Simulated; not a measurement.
Species: Bh+. Configuration: [Rn] 5f14 6d5 7s1 (not the ground configuration). Method: scalar-relativistic Kohn-Sham, PBE, spin-polarised, spherical densities, point nucleus; open shells are filled with parallel spins first (spin-orbit coupling, left out, can overturn this in heavy ions); computed with a radial shooting solver on a logarithmic mesh with Libxc functionals.

Unscreened Slater integrals over Kohn-Sham orbitals (hartree). They are taken over the spin-up orbitals.

| integral | value |
|---|---|
| F0(6d,6d) | 0.43601 |
| F2(6d,6d) | 0.22906 |
| F4(6d,6d) | 0.15159 |
| F0(6d,7s) | 0.37191 |
| G2(6d,7s) | 0.14431 |
| F0(6d,5f) | 0.55208 |
| F2(6d,5f) | 0.15549 |
| F4(6d,5f) | 0.076188 |
| G1(6d,5f) | 0.060413 |
| G3(6d,5f) | 0.050582 |
| G5(6d,5f) | 0.039690 |
| F0(6d,6p) | 0.51369 |
| F2(6d,6p) | 0.24090 |
| G1(6d,6p) | 0.26237 |
| G3(6d,6p) | 0.16408 |
| F0(7s,7s) | 0.33708 |
| F0(7s,5f) | 0.42902 |
| G3(7s,5f) | 0.019704 |
| F0(7s,6p) | 0.40901 |
| G1(7s,6p) | 0.048550 |
| F0(5f,5f) | 1.0857 |
| F2(5f,5f) | 0.54742 |
| F4(5f,5f) | 0.36202 |
| F6(5f,5f) | 0.26779 |
| F0(5f,6p) | 0.78519 |
| F2(5f,6p) | 0.32155 |
| G2(5f,6p) | 0.17252 |
| G4(5f,6p) | 0.13319 |
| F0(6p,6p) | 0.67214 |
| F2(6p,6p) | 0.36776 |

Derived for the open shells (J is the average intra-shell exchange parameter used in DFT+U). 6d: Racah B = F2/49 - 5 F4/441 = 0.002956 hartree, C = 35 F4/441 = 0.01203 hartree, C/B = 4.07, F4/F2 = 0.662, J = (F2 + F4)/14 = 0.02719 hartree.

The calculation behind this took 0.52 s of wall time on one thread (processor not recorded).
